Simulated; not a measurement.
The B1–H2 bond of BClH2 (SMILES BCl) is stretched (multiplicity 1, the rest rigid).
Geometry at rest (charge 0, multiplicity 1):
```xyz
4

B     -0.01675    -0.39901    -1.11834
H     -1.06560    -0.49000    -1.66306
H      1.01635    -0.68324    -1.62530
Cl     0.00782     0.18637     0.52236
```

Correlated levels freeze the cores.

Codes used: the program. Each number belongs to the level named beside it.

FIC-MRCISD+Q on CASSCF(2,2)/cc-pV(T+d)Z, total energies (hartree):

| R (Å) | CASSCF | MRCISD | weight c² of the reference |
|---|---|---|---|
| 1.185 | -485.412390 | -485.699605 | 0.90327 |
| 2.074 | -485.318136 | -485.595709 | 0.90248 |
| 3.793 | -485.257565 | -485.528806 | 0.90376 |

Problem. Add the Davidson correction (E_MRCISD − E_CASSCF)(1 − c²)/c² and give the energies above the first point at the three levels.

Solution. 
Corrections (hartree): -0.030756, -0.029994, -0.028885. Above the first point (kcal/mol):
- R = 2.074 Å: CASSCF 59.1, MRCISD 65.2, with the correction 65.7
- R = 3.793 Å: CASSCF 97.2, MRCISD 107.2, with the correction 108.4
